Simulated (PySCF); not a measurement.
Precursor series Hf CH3-Br. Isolated molecules, 0 K electronic values unless said otherwise. One relaxed conformer stands for each flexible species; it need not be the lowest.

The charge on the central atom (Mulliken) from two functionals at the same geometries (r2SCAN-D4/def2-SVP), both in PySCF: PBE-D3(BJ)/def2-TZVP and B3LYP-D3(BJ)/def2-TZVP. B3LYP has the VWN-RPA correlation part, as in Gaussian. 

```tsv
species	B3LYP-D3(BJ)/def2-TZVP (e)
0 of 4 CH3 replaced by Br ([Hf(CH3)4])	1.42
1 of 4 CH3 replaced by Br	1.37
2 of 4 CH3 replaced by Br ([Hf(CH3)2(Br)2])	1.22
3 of 4 CH3 replaced by Br ([Hf(CH3)(Br)3])	1.14
4 of 4 CH3 replaced by Br	1.15
```

Task: What does PBE-D3(BJ)/def2-TZVP give for each?

Result: 
- 0 of 4 CH3 replaced by Br ([Hf(CH3)4]): 1.24
- 1 of 4 CH3 replaced by Br: 1.19
- 2 of 4 CH3 replaced by Br ([Hf(CH3)2(Br)2]): 1.09
- 3 of 4 CH3 replaced by Br ([Hf(CH3)(Br)3]): 1.02
- 4 of 4 CH3 replaced by Br: 1.04
Over these rows, drawn at random from the members with no instability flagged (it was tested for open shells, ions and some series alone), PBE minus B3LYP-D3(BJ): mean -0.14 e, from -0.18 e to -0.11 e.
